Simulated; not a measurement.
Consider the redistribution: `C[Si](N)(N)N` + `BC(C)(C)O` → `N[Si](N)(N)O` + `BC(C)(C)C`.

Calculated with an electronic-structure code (gas phase, PBE0-D4/def2-TZVP geometries, no zero-point term in ΔE). CCSD(T)/CBS adds triple-zeta CCSD(T) − MP2 to the extrapolated MP2 energy (def2 sets, frozen cores). Functionals use def2-TZVPP. B3LYP here is the variant with VWN-RPA as its local correlation; programs differ in this. One conformer a species, not always the lowest. Close contacts that the SMILES don't draw, and that count in the energies: O···B 1.66 Å in `BC(C)(C)O`.

Is it downhill or uphill in electronic energy at CCSD(T)/CBS, and by how much? (Estimate.)

The program gave: Downhill: ΔE = -1.36 eV.

What do these levels give: LDA (SPW92), B97M-V, B3LYP-D4, r2SCAN0-D4, BHLYP-D4, PBE, revPBE, B3LYP, CCSD(T)/def2-TZVPP, HF/def2-QZVPP, HF/CBS(def2), CCSD/CBS(def2)? (An estimate is asked.)

The calculation gave: LDA (SPW92) -0.98, B97M-V -1.26, B3LYP-D4 -1.29, r2SCAN0-D4 -1.30, BHLYP-D4 -1.44, PBE -1.04, revPBE -1.04, B3LYP -1.26, CCSD(T)/def2-TZVPP -1.33, HF/def2-QZVPP -1.67, HF/CBS(def2) -1.68, CCSD/CBS(def2) -1.42 eV.

Largest T1 diagnostic among the species: 0.011.

At CCSD(T), def2-SVP lies +0.20 eV from the extrapolated value and def2-TZVPP +0.02 eV. From PBE to PBE0 (25 % exact exchange), in def2-TZVPP and without D4, ΔE moves by −0.14 eV.

Wall-clock times of runs on species here (12 to 16 atoms): PBE0-D4/def2-TZVPP single point (4 runs), 1.2 to 3.8 s each; CCSD(T)/def2-TZVPP single point (4 runs), 64 s to 18 min each. They ran on 4 threads of various AMD EPYC, Arm Neoverse and Intel Xeon processors. The hosts were shared, so the times are rough. The program was a development build.
